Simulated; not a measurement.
Two members of one family (Series W(NMe)2X2), computed with an electronic-structure code in the gas phase; def2 core potentials for W, no spin–orbit coupling. The two geometries come from different levels. Names give formal oxidation states. A dash marks a value that wasn't run or was left out as unsound. The structures are stationary points that may keep the symmetry of their start.

First: W(NMe)2F2 (singlet, charge 0, PBE0-D4/def2-SVP geometry).

```xyz
13

W    -0.690    1.022    0.877
N    -1.398   -0.444    0.258
C    -1.530   -1.673   -0.436
H    -1.759   -2.492    0.269
H    -2.356   -1.618   -1.165
H    -0.609   -1.941   -0.983
N     0.954    1.102    0.308
C     2.154    0.749   -0.358
H     2.448    1.540   -1.070
H     2.977    0.629    0.368
H     2.054   -0.196   -0.920
F    -0.624    0.861    2.755
F    -1.622    2.464    0.097
```

```tsv
level	HOMO (eV)	LUMO (eV)	gap (eV)	vertical IE (eV)	vertical triplet (eV)
PBE-D4/def2-SVP	-5.92	-1.75	4.16	–	–
PBE-D4/def2-TZVP	-6.02	-1.91	4.11	8.87	4.01
PBE0-D4/def2-SVP	-7.25	-1.04	6.21	–	–
PBE0-D4/def2-TZVP	-7.30	-1.14	6.17	9.11	3.91
BHLYP-D4/def2-TZVP	-8.50	-0.31	8.19	–	–
```

Metal–donor distances: 2 × N 1.74 Å, 2 × F 1.89 Å.

Second: W(NMe)2(OH)2 (singlet, charge 0, PBE-D4/def2-SVP geometry).

Cartesian coordinates in Å:
```
W -0.685 0.802 0.368
N -1.131 -0.439 -0.814
C -1.064 -1.586 -1.655
H -1.792 -2.364 -1.330
H -1.314 -1.323 -2.708
H -0.052 -2.053 -1.659
N 0.996 0.596 0.887
C 2.328 0.105 0.975
H 3.063 0.878 0.652
H 2.584 -0.169 2.024
H 2.493 -0.799 0.345
O -1.833 0.550 1.901
H -1.465 0.636 2.800
O -0.799 2.531 -0.487
H -1.329 2.634 -1.298
```

Q: Estimate the same table for the second.

A: 
```tsv
level	HOMO (eV)	LUMO (eV)	gap (eV)	vertical IE (eV)	vertical triplet (eV)
PBE-D4/def2-SVP	-5.39	-1.16	4.23	–	–
PBE-D4/def2-TZVP	-5.52	-1.31	4.21	8.21	4.08
PBE0-D4/def2-SVP	-6.70	-0.43	6.27	–	–
PBE0-D4/def2-TZVP	-6.79	-0.54	6.25	8.49	4.05
BHLYP-D4/def2-TZVP	-7.97	0.26	8.23	–	–
```

Metal–donor distances: 2 × N 1.77 Å, 2 × O 1.93 Å.

Time and hardware: 20 timed runs behind this (inputs of 13 to 15 atoms) took 1.8 to 67 s of wall time each (median 6.5 s), on 4 threads of Arm Neoverse V1 or Arm Neoverse V2. Among them: PBE-D4/def2-SVP single point (2 runs, 13 to 15 atoms), 1.8 to 2.3 s each; BHLYP-D4/def2-TZVP single point (2 runs, 13 to 15 atoms), 4.8 to 5.5 s each; PBE0-D4/def2-TZVP single point (6 runs, 13 to 15 atoms), 5.5 to 29 s each; PBE0-D4/def2-SVP relaxation (13 atoms), 67 s. Each time covers all that its run computed. The hosts were shared, and the program was a development build.
